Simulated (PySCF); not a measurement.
How methods differ on the ionisation energy of Cf(80+)

Cf(80+) [Ar] (1S) → Cf(81+) [Ne] 3s2 3p5 (2P), as a difference of total energies. All numbers are calculated (PySCF 2.14, the non-relativistic Hamiltonian (point nucleus), in an uncontracted even-tempered set (16 s from 30 bohr⁻², ratio 2.5; 10 p from 38 bohr⁻², ratio 2.5; 4 d from 150 bohr⁻², ratio 2.7; 4 f from 230 bohr⁻², ratio 2.7)). Correlated levels: outer shells: 1s2 frozen; virtual orbitals above 40 to 60 times the deepest correlated orbital energy dropped. The calculations carry no spin-orbit coupling.

| method | ionisation energy (eV) |
| --- | --- |
| UHF | 10961.3 |
| MP2 (outer shells) | 10962.1 |
| SCS-MP2 (outer shells) | 10962.0 |
| CCSD (outer shells) | 10962.0 |
| CCSD(T) (outer shells) | 10962.0 |

A first-order spin-orbit estimate (lowest level to lowest level, LS coupling) adds -223.2 eV.

All relativistic terms are absent from these numbers, so their closeness to the reference says little about the methods.

For comparison: 11300 ± 150 eV (theoretical estimate listed by NIST; NIST Atomic Spectra Database, ionization energies).
